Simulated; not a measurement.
A set of 12 reactions (isomerisation), with CCSD(T)/CBS values in kJ/mol:

```tsv
reaction	ΔE
`OC([SiH3])([SiH3])S` → `CO[SiH]([SiH3])S`	-217.7
`[AlH2][CH2]OCS` → `C[CH2][Al]([OH])[SH]`	-443.9
`[CH3][AlH][S]C` → `C[CH2][AlH][SH]`	-5.8
`CCC(CC)CC` → `CC(C)C(C)(C)C`	-11.9
`N[CH](O)[GeH3]` → `N[CH2][GeH2][OH]`	-112.7
`N=C=CO` → `C1=NCO1`	-24.4
`[AlH2][O][SiH3]` → `[OH][AlH][SiH3]`	101.0
`NCC[CH2][AlH2]` → `C[CH]([AlH2])CN`	9.5
`BC(O)OC` → `OBCCO`	-250.7
`F[SiH2]C1=C[SiH2]1` → `F[SiH]1C=C[SiH2]1`	-76.2
`[C-]#[N+]C` → `CC#N`	-101.3
`C=C=C[SiH2]C` → `C#C[SiH2]CC`	1.8
```

Program: an electronic-structure code. Geometries: PBE0-D4/def2-TZVP. ΔE: electronic, gas phase. CBS: MP2 limit from def2 TZ/QZ plus the TZ coupled-cluster correction, frozen cores. Small cases extrapolate CCSD(T) itself. Functionals use def2-TZVPP. B3LYP here is the variant with VWN-RPA as its local correlation; programs differ in this. For Ge outer-core shells are correlated without core-valence functions, which leaves a few kJ/mol of doubt a bond. Scalar relativity is left out up to krypton. One conformer a species, not always the lowest. Close contacts that the SMILES don't draw, and that count in the energies: O···B 1.65 Å in `BC(O)OC`.

Q: Give the mean, mean absolute and largest difference (level minus CCSD(T)/CBS, kJ/mol) for: PBE-D4, PBE0-D4, B3LYP-D4, ωB97X-V, ωB97M-V, PBE, PBE0, B3LYP, MP2/def2-TZVPP, SCS-MP2/def2-TZVPP, CCSD(T)/def2-TZVPP, SCS-MP2/def2-QZVPP, HF/CBS(def2), MP2/CBS(def2). (Best estimate.)

A: The calculation gave: 
```json
{"level": "PBE-D4", "mean": "6.8", "mean absolute": "13.4", "largest": "28.6"}
{"level": "PBE0-D4", "mean": "3.1", "mean absolute": "8.1", "largest": "22.8"}
{"level": "B3LYP-D4", "mean": "7.0", "mean absolute": "7.7", "largest": "20.6"}
{"level": "ωB97X-V", "mean": "3.3", "mean absolute": "6.1", "largest": "20.1"}
{"level": "ωB97M-V", "mean": "4.8", "mean absolute": "4.8", "largest": "11.5"}
{"level": "PBE", "mean": "6.7", "mean absolute": "13.3", "largest": "-28.5"}
{"level": "PBE0", "mean": "3.1", "mean absolute": "8.7", "largest": "22.3"}
{"level": "B3LYP", "mean": "7.0", "mean absolute": "9.0", "largest": "21.6"}
{"level": "MP2/def2-TZVPP", "mean": "-3.1", "mean absolute": "6.2", "largest": "-11.5"}
{"level": "SCS-MP2/def2-TZVPP", "mean": "-0.8", "mean absolute": "5.0", "largest": "13.9"}
{"level": "CCSD(T)/def2-TZVPP", "mean": "0.5", "mean absolute": "1.6", "largest": "5.6"}
{"level": "SCS-MP2/def2-QZVPP", "mean": "-1.2", "mean absolute": "5.1", "largest": "14.8"}
{"level": "HF/CBS(def2)", "mean": "2.8", "mean absolute": "13.3", "largest": "33.3"}
{"level": "MP2/CBS(def2)", "mean": "-3.6", "mean absolute": "6.9", "largest": "-17.0"}
```

The largest T1 diagnostic in the set is 0.015, for `C1=NCO1` (customary mark 0.02).

CCSD(T)/CBS is a level of theory with its own doubt, and the functionals carry their triple-zeta basis error, so these figures describe this set and don't rank the functionals.

Wall times of runs on species here (6 to 23 atoms): PBE-D4/def2-TZVPP single point (24 runs), 0.45 to 14 s each on 2 to 4 threads, plus one NVIDIA H100 GPU for 3 of the runs; B3LYP-D4/def2-TZVPP single point (24 runs), 0.7 to 20 s each on 2 to 4 threads, plus one NVIDIA H100 GPU for 3 of the runs; wB97X-V/def2-TZVPP single point (24 runs), 1.1 to 25 s each on 2 to 4 threads, plus one NVIDIA H100 GPU for 3 of the runs; MP2/def2-QZVPP single point (22 runs), 3.4 to 96 s each on 2 to 4 threads, plus one NVIDIA H100 GPU for 3 of the runs; CCSD(T)/def2-QZVPP single point (2 runs), 35 to 38 s each on 4 threads; CCSD(T)/def2-TZVPP single point (24 runs), 3.1 s to 18 min each on 2 to 4 threads, plus one NVIDIA H100 GPU for 3 of the runs. They ran on various AMD EPYC, Arm Neoverse and Intel Xeon processors (where recorded). Some hosts and some GPUs were shared, so the times are rough. The program was a development build.
